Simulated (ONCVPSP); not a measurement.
Cutoff test, Pu, ONCV

* Element: plutonium (Pu)
* Generator: ONCVPSP 4.0.1
* Type: optimised norm-conserving Vanderbilt (ONCV)
* Functional: PBEsol
* Relativity: fully relativistic
* Frozen core: [Xe] 4f14 5d10
* Valence charge: 16
* Reference configuration: 5f6 6s2 6p6 7s1.5 7p0.5
* Partial waves: 6s+7s: rc 2.45 bohr, ncon 4, nbas 9, qcut 5.2 1/bohr, 2 projectors; 6p+7p: rc 3.40 bohr, ncon 4, nbas 9, qcut 4.6 1/bohr, 2 projectors; d scattering state at 0.02 Ha: rc 3.15 bohr, ncon 4, nbas 7, qcut 3.4 1/bohr, 3 projectors, debl 1.3 Ha; 5f: rc 1.30 bohr, ncon 4, nbas 9, qcut 8.9 1/bohr, 3 projectors, debl 0.7 Ha
* Local potential: polynomial inside 0.85 bohr (lpopt 5, dvloc0 0 Ha)
* Core correction: polynomial model core, fcfact 0.2

Open shells are filled in proportion to 2j + 1.

In the d channel the program set the typed energies aside and used 0.050, 1.350, 2.650 Ha (j = l + 1/2; the other j can differ).

For each optimised wave give the share of its norm inside rc, the residual kinetic energy above qcut (Ha) and the cutoffs (Ha) for errors of 10, 1, 0.1 and 0.01 mHa per electron.

```
               wave  norm inside rc  residual KE  10 mHa  1 mHa  0.1 mHa  0.01 mHa
                 6s           0.974      1.3e-06     6.2    8.8     10.7      12.1
                 7s           0.093      2.3e-06     3.6    8.4     10.7      12.4
           6p j=3/2           0.978      8.1e-10     3.8    5.2      6.3       7.4
           7p j=3/2           0.062      8.2e-09     2.2    3.7      4.8       5.8
           6p j=1/2           0.995      2.3e-08     4.9    6.3      7.5       8.5
           7p j=1/2           0.133      2.9e-09     3.4    5.1      6.5       7.8
d projector 1 j=5/2           0.088      1.8e-05     2.3    3.7      5.0       6.5
d projector 2 j=5/2           0.228      1.1e-03     4.3    5.8      9.3      15.7
d projector 3 j=5/2           0.222      1.4e-03     5.1    5.9     12.9      25.6
d projector 1 j=3/2           0.544      1.5e-04     3.5    4.8      6.1      15.3
d projector 2 j=3/2           0.238      2.0e-03     4.6    6.4     10.9      18.9
d projector 3 j=3/2           0.225      3.8e-03     5.4    6.7     15.1      26.8
           5f j=7/2           0.511      6.1e-03    37.5  125.1    204.4     265.2
f projector 2 j=7/2           0.071      1.2e-03    32.1   40.3     93.5     247.4
f projector 3 j=7/2           0.059      1.8e-03    33.1   41.8     75.5     236.9
           5f j=5/2           0.542      7.2e-03    38.2  133.3    206.2     265.4
f projector 2 j=5/2           0.067      1.3e-03    32.3   40.7     95.0     248.1
f projector 3 j=5/2           0.057      1.9e-03    33.5   42.2     85.4     235.4
```

The occupied waves need 133 Ha and 206 Ha for 1 and 0.1 mHa. Note: ghosts flagged at negative energy: s at -561.0 eV, p3/2 at -309.1 eV, d5/2 at -36.5 eV, p1/2 at -223.9 eV; GHOST(+) flagged for d3/2 at 9.8 eV, s at 41.2 eV, f7/2 at 146.0 eV, f5/2 at 178.8 eV. A true bound ghost makes a file unfit for plane-wave use.

The ONCVPSP run behind this took 22 s of wall time on one thread (processor not recorded).
